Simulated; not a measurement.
The gradient vanishes at this geometry of SnH4.

```xyz
5

Sn     0.0000     0.0000     0.0000
H      1.7803     0.0000     0.0000
H      0.0000     1.7803     0.0000
H     -1.7803     0.0000     0.0000
H      0.0000    -1.7803     0.0000
```
Charge 0, spin multiplicity 1.

Q: A frequency calculation with Hartree-Fock/def2-TZVP with def2 ECPs, restricted as run follows. What does it show?

A: First-order saddle, 1652i cm⁻¹. Harmonic wavenumbers (cm⁻¹): 1652i, 753, 909, 909, 1160, 1481, 1747, 1747, 1900. The lowest imaginary mode moves mainly H2, H3, H4, H5. Stepping along it and relaxing lowers the energy by 79.7 kcal/mol: the bonds are kept, in a shape that is tetrahedral (that point against this one: H–Sn 1.71 against 1.78 Å; sorted bond angles differing by up to 70°), and the point group is then Td (minimum).
